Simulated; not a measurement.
Results of a calculation; reference values are marked as such.
As II, configuration [Ar] 3d10 4s1 4p2 4f1 (not the ground configuration).

Code: a radial shooting solver on a logarithmic mesh with Libxc functionals. Model: scalar-relativistic Kohn-Sham, PBE, spin-polarised, spherical densities, finite nucleus; open shells are filled with parallel spins first; Fermi nuclear charge, rms radius 4.0968 fm.

Energy parts (eV):
total: -61487.623
kinetic: 62672.300
electron-nucleus: -147634.128
Hartree: 25737.018
exchange-correlation: -2262.812

Orbitals (lengths in bohr, moments of r in powers of bohr; <r^-3> diverges for s and p1/2):
\begin{tabular}{lrrrr}
orbital & occ. & eigenvalue (eV) & <r^4> & <r^-3> \\ \hline
1s up & 1 & -11738.79 & 0.00001999 & - \\
1s down & 1 & -11738.59 & 0.00001999 & - \\
2s up & 1 & -1505.835 & 0.004070 & - \\
2s down & 1 & -1505.741 & 0.004070 & - \\
2p up & 3 & -1322.799 & 0.002973 & 1107 \\
2p down & 3 & -1322.647 & 0.002973 & 1106 \\
3s up & 1 & -209.4561 & 0.2735 & - \\
3s down & 1 & -209.1668 & 0.2714 & - \\
3p up & 3 & -152.8407 & 0.3459 & 153.2 \\
3p down & 3 & -152.5000 & 0.3407 & 153.5 \\
3d up & 5 & -59.7967 & 0.7770 & 16.91 \\
3d down & 5 & -59.2592 & 0.7193 & 17.11 \\
4s up & 1 & -31.9539 & 20.36 & - \\
4s down & 0 & -28.4156 & 19.67 & - \\
4p up & 2 & -20.9810 & 40.38 & 12.88 \\
4p down & 0 & -17.2304 & 40.64 & 13.36 \\
4d up & 0 & -7.5937 & 337.9 & 0.7511 \\
4f up & 1 & -2.6167 & 8503 & 0.004567 \\
5s up & 0 & -8.1951 & 848.5 & - \\
5p up & 0 & -5.8940 & 2050 & 1.890 \\
\end{tabular}

The highest occupied level is 4f up at -2.617 eV. The configuration is held as typed, so some empty levels lie below it. The spin density at the nucleus is 27.04 e/bohr^3 (1s -0.04, 2s 0.17, 3s -0.15, 4s 27.05). Spin moment in Bohr magnetons: 4. The electron density at the nucleus is 3.598e+04 e/bohr^3 (large components only). Summed over all electrons, <r^2> = 99.19 bohr^2, which gives a Langevin (diamagnetic) susceptibility term of -78.6 x 10^-6 cm^3/mol.

Run on one thread of a shared host, so times are rough (Arm Neoverse N1): 0.33 s of CPU time, 0.33 s wall, 23 iterations on 2314 mesh points.
